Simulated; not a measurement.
The gradient vanishes at this geometry of ClH5OSi2 (drawn as O[Si@@H]([SiH3])Cl) (point group C1).

```xyz
9

O      0.1751     1.5706    -1.3660
Si    -0.7262     0.5501    -0.4175
Si     0.5486    -1.1696     0.5614
Cl    -1.6196     1.5875     1.1545
H      0.9442     1.9901    -0.9489
H     -1.8169     0.0782    -1.3151
H     -0.3137    -2.0170     1.4415
H      1.1683    -2.0303    -0.4953
H      1.6403    -0.5596     1.3854
```
Charge 0, spin multiplicity 1.

Minimum or saddle, according to PBE/def2-TZVP, restricted?

Minimum. Modes (cm⁻¹): 91, 114, 167, 220, 291, 388, 476, 494, 524, 742, 757, 816, 862, 890, 901, 907, 2150, 2164, 2174, 2189, 3754.
